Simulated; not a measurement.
What each rung costs, and what it gives

Saddle point of C$_{2}$H$_{10}$OSi, closed shell (C₂H₈OSi (CC[SiH2]O) + H₂ → SiH₄O ([OH][SiH3]) + C₂H₆ (CC); bonds formed: Si1–H8, C2–H7; bonds broken: Si1–C2, H7–H8), PBE0-D4/def2-TZVP structure:

Si1  (-0.675, 0.452, 0.903)
C2  (0.628, -0.710, -0.372)
C3  (0.740, 0.111, -1.644)
H4  (-1.735, 0.158, -0.134)
H5  (-0.224, 1.835, 0.623)
O6  (-1.560, 0.055, 2.243)
H7  (0.776, -0.246, 0.934)
H8  (0.641, 0.221, 1.932)
H9  (1.613, -1.127, -0.107)
H10  (-0.035, -1.573, -0.473)
H11  (1.432, 0.946, -1.514)
H12  (1.104, -0.495, -2.479)
H13  (-0.231, 0.522, -1.931)
H14  (-2.474, -0.149, 2.018)
(Å)

Barriers are electronic and count from the start structure reached by relaxing down the imaginary mode.

Basis: as named in each row; cores frozen in the correlated methods. B3LYP uses VWN-RPA correlation. Extrapolation: Hartree–Fock as exp(−7.88 √X), correlation as X^−2.97.

Times are rough, for one single point on 8 threads of a shared host (AMD EPYC 7R43).

The estimate by CCSD(T) at an estimated basis limit (MP2 extrapolated from triple and quadruple zeta, plus CCSD(T) − MP2 in triple zeta) is 280.4 kJ/mol.

```json
{"method": "HF", "basis": "STO-3G", "time (s)": "under 1", "barrier (kJ/mol)": "631.4", "method less estimate": "351.0"}
{"method": "PBE-D4", "basis": "STO-3G", "time (s)": "under 1", "barrier (kJ/mol)": "431.9", "method less estimate": "151.5"}
{"method": "SPW92", "basis": "def2-SVP", "time (s)": "under 1", "barrier (kJ/mol)": "205.1", "method less estimate": "-75.4"}
{"method": "B3LYP-D4", "basis": "6-31G", "time (s)": "under 1", "barrier (kJ/mol)": "352.3", "method less estimate": "71.9"}
{"method": "PBE-D4", "basis": "def2-SVP", "time (s)": "under 1", "barrier (kJ/mol)": "241.5", "method less estimate": "-39.0"}
{"method": "PBE0-D4", "basis": "def2-SVP", "time (s)": "under 1", "barrier (kJ/mol)": "259.8", "method less estimate": "-20.7"}
{"method": "SPW92", "basis": "def2-TZVPP", "time (s)": "under 1", "barrier (kJ/mol)": "201.4", "method less estimate": "-79.1"}
{"method": "PBE-D4", "basis": "def2-TZVPP", "time (s)": "1", "barrier (kJ/mol)": "239.5", "method less estimate": "-41.0"}
{"method": "BLYP-D4", "basis": "def2-TZVPP", "time (s)": "1", "barrier (kJ/mol)": "267.4", "method less estimate": "-13.0"}
{"method": "PBE0-D4", "basis": "def2-TZVPP", "time (s)": "1", "barrier (kJ/mol)": "256.2", "method less estimate": "-24.3"}
{"method": "B3LYP-D4", "basis": "def2-TZVPP", "time (s)": "1", "barrier (kJ/mol)": "277.9", "method less estimate": "-2.5"}
{"method": "BHLYP-D4", "basis": "def2-TZVPP", "time (s)": "1", "barrier (kJ/mol)": "298.1", "method less estimate": "17.7"}
{"method": "wB97M-V", "basis": "def2-SVP", "time (s)": "2", "barrier (kJ/mol)": "275.5", "method less estimate": "-4.9"}
{"method": "CAM-B3LYP-D4", "basis": "def2-TZVPP", "time (s)": "2", "barrier (kJ/mol)": "282.8", "method less estimate": "2.3"}
{"method": "r2SCAN-D4", "basis": "def2-TZVPP", "time (s)": "2", "barrier (kJ/mol)": "253.9", "method less estimate": "-26.5"}
{"method": "r2SCAN0-D4", "basis": "def2-TZVPP", "time (s)": "2", "barrier (kJ/mol)": "265.8", "method less estimate": "-14.7"}
{"method": "CCSD(T)", "basis": "def2-SVP", "time (s)": "2", "barrier (kJ/mol)": "296.4", "method less estimate": "16.0"}
{"method": "B2PLYP", "basis": "def2-TZVPP", "time (s)": "3", "barrier (kJ/mol)": "283.6", "method less estimate": "3.2"}
{"method": "RPA on PBE", "basis": "def2-TZVPP", "time (s)": "3", "barrier (kJ/mol)": "283.5", "method less estimate": "3.0"}
{"method": "PBE-QIDH", "basis": "def2-TZVPP", "time (s)": "3", "barrier (kJ/mol)": "272.1", "method less estimate": "-8.3"}
{"method": "wB97X-V", "basis": "def2-TZVPP", "time (s)": "3", "barrier (kJ/mol)": "280.7", "method less estimate": "0.3"}
{"method": "B97M-V", "basis": "def2-TZVPP", "time (s)": "4", "barrier (kJ/mol)": "257.8", "method less estimate": "-22.6"}
{"method": "wB97M-V", "basis": "def2-TZVPP", "time (s)": "4", "barrier (kJ/mol)": "276.5", "method less estimate": "-4.0"}
{"method": "MP2", "basis": "def2-QZVPP", "time (s)": "12", "barrier (kJ/mol)": "279.1", "method less estimate": "-1.3"}
{"method": "CCSD(T)", "basis": "def2-TZVPP", "time (s)": "69", "barrier (kJ/mol)": "282.7", "method less estimate": "2.3"}
```

All methods are single points on the PBE0-D4 structures.

The T1 diagnostic stays at or below 0.012.

Labels in which every atom is bracketed show which atoms are joined, not bond orders.
